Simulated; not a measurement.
**Reading a saddle point**

A first-order saddle point of CH$_{5}$BrSi, closed shell, PBE0-D4/def2-TZVP, with one imaginary mode of 518i cm⁻¹:

| atom | x (Å) | y (Å) | z (Å) |
| --- | --- | --- | --- |
| Si1 | -0.7695 | -0.0025 | 0.6347 |
| Br2 | -0.2474 | -1.1623 | -2.2146 |
| C3 | 0.8455 | 0.5239 | 0.3879 |
| H4 | 0.4375 | -0.3228 | -1.0359 |
| H5 | -1.9333 | 0.8010 | 0.2173 |
| H6 | -1.0896 | -1.3121 | 1.2320 |
| H7 | 1.0670 | 1.5173 | 0.0147 |
| H8 | 1.6898 | -0.0427 | 0.7638 |

Basis: def2-TZVPP and def2-QZVPP; cores frozen in the correlated methods. Filled d shells of the heavier atoms are correlated. The def2 sets are not built for correlating such inner shells, so the correlated values are less sure here. Extrapolation: Hartree–Fock as exp(−7.88 √X), correlation as X^−2.97.

(1) Which contacts change along the imaginary mode, and what lies on either side? (A judgement: the text doesn't fix the answer.)

(2) Which side is lower, and how far does the saddle lie above each? (To be estimated.)

T1 diagnostic: at most 0.012. The restricted Hartree–Fock reference is unstable towards an unrestricted one at one or more of these structures.

Results:

(1) By the calculation: The step is CH₅BrSi ([CH3][SiH2][Br]) → CH₄Si ([CH2][SiH2]) + HBr, with the molecules in contact on both sides. Shortening one way: Br2–H4; lengthening the same way: Si1–Br2, C3–H4.
```
   pair  one side (Å)  saddle (Å)  other side (Å)
 Br2–H4          3.50        1.60            1.46
Si1–Br2          2.23        3.12            4.15
  C3–H4          1.09        1.71            2.11
```

(2) The calculation gives: The side with Si1–Br2, C3–H4 short is lower by 3.208 eV; the saddle lies 3.521 eV above it and 0.313 eV above the other (CCSD(T) at an estimated basis limit (MP2 extrapolated from triple and quadruple zeta, plus CCSD(T) − MP2 in triple zeta); electronic energies).

Labels in which every atom is bracketed show which atoms are joined, not bond orders.

For scale, one of the runs: CCSD(T)/def2-TZVPP, 191 basis functions (an equivalent command: `dft run in.yaml --threads 4`). Hardware: 4 CPU threads, shared host. Wall time 32 s; peak host memory 2 GiB.
